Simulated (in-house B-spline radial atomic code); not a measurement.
**No⁺: [Rn] 5f14 7s1**

Computed with a radial B-spline atomic code at the basis-set limit: Dirac-Kohn-Sham CAM-B3LYP, spherical fractional occupations, Fermi nucleus of rms radius 5.89892 fm.

Screening seen three ways: the hydrogenic charge with the same mean radius, Z_r = [3n² - l(l+1)]/(2<r>), the one with the same energy, Z_e = n√(-2ε), and Slater's rules. Values are occupation-weighted means over j. An effective charge above Z reflects the relativistic contraction of the inner shells.

```tsv
shell	electrons	ε (eV)	<r> (bohr)	Z_r	Z_e	Slater
1s	2	-149660	0.01162	129.07	104.88	101.70
2s	2	-29161	0.04784	125.42	92.59	97.85
2p	6	-23935	0.04584	109.07	83.89	97.85
3s	2	-7615.7	0.1253	107.72	70.98	90.75
3p	6	-6168.7	0.1308	95.59	63.88	90.75
3d	10	-4821.2	0.1216	86.34	56.47	80.85
4s	2	-2064.2	0.27	88.88	49.27	74.25
4p	6	-1584.3	0.2927	78.57	43.16	74.25
4d	10	-1086.6	0.3057	68.70	35.75	62.85
4f	14	-633.14	0.295	61.02	27.29	51.45
5s	2	-486.79	0.547	68.56	29.91	44.35
5p	6	-329.12	0.6168	59.17	24.59	44.35
5d	10	-159.7	0.7188	48.00	17.13	30.85
6s	2	-75.215	1.215	44.44	14.11	12.35
6p	6	-38.127	1.549	34.21	10.04	12.35
5f	14	-16.333	1.055	29.85	5.48	19.45
7s	1	-9.8245	3.51	20.94	5.95	3.20
```

The least bound orbital is 7s1/2 at -9.825 eV, and it is also the most diffuse (<r> = 3.51 bohr).

Spin-orbit splittings of the orbital energies (j = l + 1/2 above j = l - 1/2 when positive): 2p 6488 eV, 3p 1537 eV, 3d 290.3 eV, 4p 421.9 eV, 4d 74.08 eV, 4f 20.78 eV, 5p 111 eV, 5d 16.39 eV, 6p 17.03 eV, 5f 2.409 eV.

For the 1s electron the small component carries 16.3 % of the norm, the zero-frequency Breit interaction raises the level by 739.6 eV, self-energy by 541.7 eV, and vacuum polarisation lowers it by 159.5 eV.

Caution: exact exchange at fractional occupations of open shells leaves self-interaction of up to several eV.

Time and hardware: the calculation behind this took 17 s (wall time) on one thread (processor not recorded).
